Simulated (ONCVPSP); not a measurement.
Logarithmic derivatives: Ir, ONCV

* Element: Ir (Z = 77)
* Generator: ONCVPSP 4.0.1
* Type: optimised norm-conserving Vanderbilt (ONCV)
* Functional: PBE
* Relativity: scalar-relativistic
* Frozen core: [Kr] 4d10 4f14
* Valence charge: 17
* Reference configuration: 5s2 5p6 5d7 6s1 (charge +1)
* Partial waves: 5s+6s: rc 1.55 bohr, ncon 4, nbas 8, qcut 7.4 1/bohr, 2 projectors; 5p: rc 1.20 bohr, ncon 3, nbas 6, qcut 6.2 1/bohr, 3 projectors, debl 3 Ha; 5d: rc 1.20 bohr, ncon 4, nbas 9, qcut 8.7 1/bohr, local
* Local potential: the d channel
* Core correction: Teter function, fcfact 1.75, rcfact 1.3

The phase is arctan(r·R′/R) of the radial function R(r), unwrapped; energies in Ha, scanned from -5 to 5 Ha. A pole is an energy at which the radial function vanishes at the test radius. The pseudo phase is shifted by a multiple of π to meet the all-electron one at the reference energy, and phase errors are pseudo minus all-electron; the curves can meet again beyond the range given. Levels narrower than the energy grid can be missing from the lists of poles.

Question: For each channel, where are the poles, and over which energies does the pseudopotential scatter like the atom?

Answer:

| channel | radius (bohr) | reference energy (Ha) | poles, all-electron | poles, pseudo | unbroken range about the reference energy with phases within 0.05 rad | phase error 1 Ha above the reference energy (rad) |
| --- | --- | --- | --- | --- | --- | --- |
| s | 1.58 | -0.50 | -3.39 | -3.39 | the whole range | -0.001 |
| p | 1.22 | -2.32 | 1.57 | 1.57 | the whole range | +0.000 |
| d | 1.22 | -0.56 | none | 4.90 | the whole range | -0.002 |

Phases in the s channel:

```csv
E (Ha),all-electron,pseudo
-4.96,0.813,0.812
-4.72,0.471,0.470
-4.48,-0.226,-0.227
-4.24,-0.923,-0.923
-4.00,-1.266,-1.266
-3.76,-1.434,-1.434
-3.52,-1.533,-1.533
-3.28,-1.599,-1.599
-3.04,-1.648,-1.648
-2.80,-1.688,-1.688
-2.56,-1.722,-1.722
-2.32,-1.754,-1.754
-2.08,-1.784,-1.784
-1.84,-1.815,-1.815
-1.60,-1.847,-1.847
-1.36,-1.881,-1.882
-1.12,-1.920,-1.920
-0.88,-1.965,-1.965
-0.64,-2.018,-2.018
-0.40,-2.082,-2.082
-0.16,-2.163,-2.163
0.08,-2.268,-2.268
0.32,-2.406,-2.407
0.56,-2.593,-2.594
0.80,-2.836,-2.840
1.04,-3.130,-3.136
1.28,-3.433,-3.442
1.52,-3.699,-3.709
1.76,-3.906,-3.917
2.00,-4.061,-4.071
2.24,-4.176,-4.186
2.48,-4.264,-4.273
2.72,-4.332,-4.341
2.96,-4.385,-4.395
3.20,-4.429,-4.439
3.44,-4.465,-4.475
3.68,-4.496,-4.506
3.92,-4.522,-4.533
4.16,-4.545,-4.556
4.40,-4.565,-4.577
4.64,-4.582,-4.595
4.88,-4.598,-4.612
```

Time and hardware: the ONCVPSP run behind this needed 4 s of wall time on one thread (processor not recorded).
